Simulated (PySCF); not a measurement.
# What settings do to a single point of [Ra(NH3)2]2+

The sound run of [Ra(NH3)2]2+ (singlet) uses PySCF 2.14.0, RKS B3LYP, Ra CRENBL with ECP78, N def2-SVP, H def2-SVP; non-relativistic Hamiltonian with scalar-relativistic core potentials where named; density fitting; no spin-orbit coupling, grid (50, 194), threshold 1e-8 Eh and 55 cycles, at the relaxed geometry:

```xyz
9

Ra   -0.1967   -1.5100   -0.0002
N     0.0320    0.2228    2.3083
H     0.8666    0.8243    2.3350
H    -0.7423    0.8879    2.4385
H     0.0699   -0.2727    3.2102
N     0.0273    0.2227   -2.3082
H     0.8884    0.1060   -2.8605
H    -0.7177    0.1020   -3.0082
H     0.0073    1.2333   -2.1148
```

There Ra1 has a Mulliken charge of 1.64 e and the dipole about the centre of mass is 2.99 D. Each run below changes one thing and starts from free metal ions and neutral atoms unless it says otherwise; with 55 cycles, smearing, a level shift and second-order steps follow where DIIS fails, and their cycles count. Energy shifts count from the sound run.

| change | outcome | cycles | energy shift (eV) | largest force component (eV/Å) | charge on Ra1 (e) | dipole about the centre of mass (D) |
| --- | --- | --- | --- | --- | --- | --- |
| all coordinates × 1.12 | converged | 8 | 1.82 | 3.48 | 1.66 | 2.67 |
| H9 put 1.1 Å from Ra1, limit 76 cycles | converged | 12 | 21.79 | 43.21 | 2.31 | 3.10 |
| threshold 0.0001 | converged | 5 | 0.0000 | 0.02 | 1.64 | 2.98 |
| spin (2S) set to 3, limit 73 cycles | refused | – | – | – | – | – |

(1) How does the run with this change end: start from a density of up to 30 smeared cycles (not counted)?

Unsound on purpose, so not properties of the compound: H9 put 1.1 Å from Ra1, limit 76 cycles.

Forces carry noise of the integration grid, about 0.01 to 0.03 eV/Å.

Results:

(1) outcome converged, cycles 6, energy shift (eV) 0.0000, largest force component (eV/Å) 0.01, charge on Ra1 (e) 1.64, dipole about the centre of mass (D) 2.99.

Timing: 6 of the runs behind this (PySCF; inputs of 9 atoms) took 3.4 to 72 s of wall time each (median 3.9 s), on 2 threads of Intel Xeon Platinum 8375C (Ice Lake). The hosts were shared with other jobs.
